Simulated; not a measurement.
`C[Si](O)(F)S` + `OB[CH2][AlH2]` → `O[Si](O)(F)S` + `CB[CH2][AlH2]`  (redistribution)

Calculated with an electronic-structure code (gas phase, PBE0-D4/def2-TZVP geometries, no zero-point term in ΔE). CCSD(T)/CBS is the MP2 limit (def2-TZVPP, def2-QZVPP) plus CCSD(T) − MP2 in def2-TZVPP, frozen cores. DFT in def2-TZVPP. B3LYP here is the variant with VWN-RPA as its local correlation; programs differ in this. One conformer a species, not always the lowest.

**Question.** Is it downhill or uphill in electronic energy at CCSD(T)/CBS, and by how much? (Best estimate.)

**Answer.** The calculation gave: Uphill: ΔE = +22.3 kJ/mol.

**Question.** What do these levels give: B2PLYP, PBE-QIDH, B3LYP, r2SCANh, CCSD/def2-SVP, CCSD(T)/def2-TZVPP? (Best estimate.)

**Answer.** The calculation gave: B2PLYP 25.3, PBE-QIDH 24.0, B3LYP 26.8, r2SCANh 23.3, CCSD/def2-SVP 49.5, CCSD(T)/def2-TZVPP 24.0 kJ/mol.

Largest T1 diagnostic among the species: 0.012.

Leaving LDA and LC-ωPBE aside and taking each functional with its dispersion term where it has one, the values, not all of them listed here, spread over 8.4 kJ/mol, from r2SCAN0-D4 to PBE-D4. At CCSD(T), def2-SVP lies +28.9 kJ/mol from the extrapolated value and def2-TZVPP +1.7 kJ/mol. From PBE to PBE0 (25 % exact exchange), in def2-TZVPP and without D4, ΔE moves by −3.8 kJ/mol.

Wall times of runs on species here (8 to 12 atoms): PBE-D4/def2-TZVPP single point (4 runs), 1.6 to 3.5 s each; PBE0-D4/def2-TZVP vibrational analysis (4 runs), 75 s to 2.7 min each. They ran on 2 to 4 threads of various AMD EPYC and Arm Neoverse processors. The hosts were shared with other jobs. The program was a development build.
